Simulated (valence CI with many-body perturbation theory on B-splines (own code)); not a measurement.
Values are calculated unless marked as measured or tabulated.
## From CI to CI+MBPT in Bh36+

Level of theory: valence CI with perturbative core correlation (CI+MBPT): three valence electrons over a frozen Dirac-Fock core [Xe] 4f14, a basis of 9 s, 9 p, 10 d, 8 f, 5 g, 3 h, 1 i functions for each j, with the one-electron correlation potential Σ1, the two-electron term Σ2, the three-electron term Σ3, Breit, model QED; selected CI, second order for the rest (own B-spline code, finite nucleus).

No measured spectrum was set against this ion. As an estimate, large intervals hold to a few tenths of a per cent, small ones and those within an open d or f shell to about a per cent. Only levels of the ground parity were solved; by the run's estimate the other parity begins above the list, which can be wrong where configurations are misplaced.

Each rung adds one term. CI alone is the Dirac-Coulomb CI over the frozen core; QED comes last and gives the full result, which names the levels. Energies are above (5d3/2^3) J=3/2 on the same rung, in cm⁻¹.

Levels are named by their leading jj configuration (3d3/2^4 stands for four electrons in 3d with j = 3/2), which in mixed levels can hold well under half, so a name can repeat and another be missing. Letters in brackets count levels of one name in rising energy.

```csv
Level,CI alone
(5d3/2^2 5d5/2) J=5/2 [a],224332
(5d3/2^2 5d5/2) J=3/2,237190
(5d3/2^2 5d5/2) J=9/2,252724
(5d3/2^2 5d5/2) J=1/2,250848
(5d3/2^2 5d5/2) J=7/2,252235
(5d3/2^2 5d5/2) J=5/2 [b],308679
(5d3/2 5d5/2^2) J=7/2 [a],470253
(5d3/2 5d5/2^2) J=9/2,484500
(5d3/2 5d5/2^2) J=3/2 [a],491788
(5d3/2 5d5/2^2) J=1/2,499081
(5d3/2 5d5/2^2) J=5/2 [a],501988
(5d3/2 5d5/2^2) J=11/2,509374
(5d3/2 5d5/2^2) J=5/2 [b],526476
(5d3/2 5d5/2^2) J=7/2 [b],527555
(5d3/2 5d5/2^2) J=3/2 [b],573025
(5d5/2^3) J=9/2,729108
```

What do these energies become with core correlation, Breit and QED?

(5d3/2^2 5d5/2) J=5/2 [a] 224060 (-272); (5d3/2^2 5d5/2) J=3/2 236740 (-451); (5d3/2^2 5d5/2) J=9/2 249971 (-2754); (5d3/2^2 5d5/2) J=1/2 250103 (-745); (5d3/2^2 5d5/2) J=7/2 250129 (-2105); (5d3/2^2 5d5/2) J=5/2 [b] 306120 (-2559); (5d3/2 5d5/2^2) J=7/2 [a] 469609 (-645); (5d3/2 5d5/2^2) J=9/2 482657 (-1843); (5d3/2 5d5/2^2) J=3/2 [a] 491716 (-72); (5d3/2 5d5/2^2) J=1/2 498838 (-243); (5d3/2 5d5/2^2) J=5/2 [a] 499981 (-2006); (5d3/2 5d5/2^2) J=11/2 505483 (-3891); (5d3/2 5d5/2^2) J=5/2 [b] 524000 (-2476); (5d3/2 5d5/2^2) J=7/2 [b] 524253 (-3302); (5d3/2 5d5/2^2) J=3/2 [b] 571966 (-1059); (5d5/2^3) J=9/2 727934 (-1174).

How does the ionisation energy move along the ladder, and which term matters most?

CI alone 1235.8, + Σ1 1238.4, + Σ2 1239.7, + Σ3 1239.7, + Breit 1238.7, + QED 1238.8 eV. The largest step is Σ1, 2.6 eV. NIST lists 1237 ± 5 eV (theoretical).

Timing: the calculation behind this took 66 s (wall time) on one thread of Arm Neoverse V2. The host was shared with other jobs.
